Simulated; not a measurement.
The numbers below are computed, except where a source is named.
All-electron atom: Zr I in [Kr] 4d2 5s2 (the NIST ground configuration).

Level of theory: Dirac Kohn-Sham, PW91, spin-unpolarised, spherical densities, finite nucleus; open shells are shared between the two j in proportion to 2j + 1; Fermi nuclear charge, rms radius 4.2694 fm (a radial shooting solver on a logarithmic mesh with Libxc functionals).

Energy parts (Ry):
part                        energy
total                  -7199.14354
kinetic                 7439.50053
electron-nucleus      -17372.23803
Hartree                 2963.09156
exchange-correlation    -229.49760

Orbitals (lengths in bohr, moments of r in powers of bohr; r(90%) holds 90 % of the orbital's charge):
orbital,occ.,eigenvalue (Ry),<r^2>,r(90%),small-component weight
1s1/2,2,-1309.708,0.001853,0.0664,2.12e-02
2s1/2,2,-181.4462,0.03111,0.251,4.31e-03
2p1/2,2,-166.1182,0.02359,0.227,4.31e-03
2p3/2,4,-159.8045,0.02498,0.233,4.18e-03
3s1/2,2,-29.73380,0.2410,0.679,1.12e-03
3p1/2,2,-24.02624,0.2415,0.690,1.07e-03
3p3/2,4,-23.02095,0.2525,0.705,1.03e-03
3d3/2,4,-12.95199,0.2456,0.725,9.16e-04
3d5/2,6,-12.76836,0.2493,0.730,9.06e-04
4s1/2,2,-4.00778,1.668,1.77,2.36e-04
4p1/2,2,-2.47716,2.086,2.01,1.93e-04
4p3/2,4,-2.34625,2.184,2.05,1.85e-04
4d3/2,0.8,-0.27335,6.519,3.79,7.81e-05
4d5/2,1.2,-0.26386,6.695,3.84,7.65e-05
5s1/2,2,-0.32956,15.83,5.53,2.77e-05

The highest occupied level is 4d5/2 at -3.590 eV. Summed over all electrons, <r^2> = 65.82 bohr^2, which gives a Langevin (diamagnetic) susceptibility term of -52.1 x 10^-6 cm^3/mol. The electron density at the nucleus is 7.476e+04 e/bohr^3. For comparison, the ionisation energy in NIST's Atomic Spectra Database is 6.634 eV (measured). In exact Kohn-Sham theory the highest level is minus the ionisation energy, but local and semilocal functionals leave it too shallow, through self-interaction and a potential that decays too fast; potentials with the right tail come closer. The density falls to 0.001 e/bohr^3 at r = 5.07 bohr.

Beside tabulated values, note that spin-unpolarised runs miss the spin-polarisation part of the exchange energy of open shells.

Timing: the calculation behind this took 0.1 s on one thread (processor not recorded).
